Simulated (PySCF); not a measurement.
NMR data sheet: C8H12

| Quantity | Value |
| --- | --- |
| Formula | C8H12 |
| SMILES | C=C/C=C/CCC=C |
| Point group of the computed structure | C1 |
| Degrees of unsaturation | 3 |
| Carbon signals | 8 |
| Proton signals | 10 |

Atom-mapped SMILES (the numbers label the heavy atoms): `[CH2:1]=[CH:2]/[CH:3]=[CH:4]/[CH2:5][CH2:6][CH:7]=[CH2:8]`; H(Xn) means a hydrogen on atom n. Ha(C1) is cis to C3; Ha(C8) is cis to C6; Hb(C1) is trans to C3; Hb(C8) is trans to C6.

Level of theory: GFN2-xTB geometry, NMR shieldings at PBE0/pcSseg-1/GIAO, in PySCF (no solvent model, fast rotation and ring inversion assumed for equivalent nuclei, no relativistic terms, one conformer).

Scale: TMS for ¹H, ¹³C (reference shieldings calculated alike).

| carbon | δC, type | δH (multiplicity) | HMBC from (2–3 bonds) | span of the C tensor (ppm) |
| --- | --- | --- | --- | --- |
| C1 | 122.3, CH2 | Ha(C1) 5.42 (m); Hb(C1) 5.31 (m) | H(C2), H(C3) | 203 |
| C2 | 145.5, CH | 6.59 (m) | H(C3), H(C4), Ha(C1), Hb(C1) | 223 |
| C3 | 141.5, CH | 6.37 (m) | H(C2), H(C4), Ha(C1), Hb(C1), H(C5) | 192 |
| C4 | 144.1, CH | 5.88 (m) | H(C2), H(C3), H(C5), H(C6) | 201 |
| C5 | 39.6, CH2 | 2.30 (m) | H(C3), H(C7), H(C4), H(C6) | 23 |
| C6 | 39.2, CH2 | 2.20 (m) | H(C7), H(C4), Ha(C8), Hb(C8), H(C5) | 19 |
| C7 | 147.8, CH | 6.30 (m) | Ha(C8), Hb(C8), H(C5), H(C6) | 253 |
| C8 | 120.7, CH2 | Ha(C8) 5.37 (m); Hb(C8) 5.23 (m) | H(C7), H(C6) | 201 |

- Carbon types of the structure: 4 × CH, 4 × CH2, which accounts for all hydrogens.
- δC 147.8, 145.5, 144.1, 141.5: alkene CH; an sp2 carbon of a C=C bond.
- δC 122.3, 120.7: terminal =CH2 carbon; an sp2 carbon of a C=C bond.
- δC 39.6, 39.2: allylic sp3 CH2; a saturated carbon with 2 carbon neighbours and no heteroatom attached.
- δH 6.59, 6.37, 6.30, 5.88: hydrogen on an alkene CH; a vinylic proton, deshielded by the sp2 carbon and the C=C anisotropy.
- δH 5.42, 5.37, 5.31, 5.23: hydrogen on a terminal =CH2 carbon; olefinic region.

Shifts are as computed. Against solution values, carbons near 30 ppm lie about +3 ppm off and those near 130 ppm about +5 ppm (rms about the fit 2.1 ppm; single classes can miss by 10 ppm). Of 1328 compounds with measured shifts, 309 miss one by over three times the rms of a fit or turn the order of signals round; such compounds aren't used in these exercises. Signals without a measured value on file couldn't be tested in this way; 1H shifts scatter by 0.2 ppm about their fit, and single ones miss by 0.5 ppm. Multiplicities follow the n + 1 count of equivalent neighbours, as no J values were calculated; m marks all less simple cases, F and P coupling included.

The PBE0/pcSseg-1 NMR shielding run behind this (20 atoms in its input) took 28 s on one thread of Intel Xeon Platinum 8488C, with a peak memory of 0.94 GiB. The host was shared, so the time is rough.
